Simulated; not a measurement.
Basis-set series for C₂H₂BF (`FC1=CB1`). The species carries charge 0 and has multiplicity 1. All single points use the PBE0-D4/def2-TZVP geometry.

```json
{"functional": "PBE0-D4", "basis": "def2-SVP", "functions": "66", "energy (Eh)": "-201.65790", "HOMO (eV)": "-8.56", "LUMO (eV)": "-0.07"}
{"functional": "PBE0-D4", "basis": "def2-QZVPP", "functions": "288", "energy (Eh)": "-201.90110", "HOMO (eV)": "-8.64", "LUMO (eV)": "-0.32"}
{"functional": "ωB97M-V", "basis": "def2-SVP", "functions": "66", "energy (Eh)": "-201.80830", "HOMO (eV)": "-10.84", "LUMO (eV)": "2.13"}
{"functional": "ωB97M-V", "basis": "def2-QZVPP", "functions": "288", "energy (Eh)": "-202.05815", "HOMO (eV)": "-10.95", "LUMO (eV)": "1.53"}
```

Task: Give the rows for def2-TZVPP. (Estimate.)

Result: Computed: 
```tsv
functional	basis	functions	energy (Eh)	HOMO (eV)	LUMO (eV)
PBE0-D4	def2-TZVPP	152	-201.89019	-8.62	-0.25
ωB97M-V	def2-TZVPP	152	-202.04821	-10.93	1.75
```

Positive LUMOs are unbound and depend on the basis.

Wall-clock times of runs on this molecule (6 atoms): PBE0-D4/def2-SVP single point, 0.3 s; PBE0-D4/def2-TZVP vibrational analysis, 20 s. They ran on 2 threads of AMD EPYC 9R45. The hosts were shared, so the times are rough. The program was a development build.
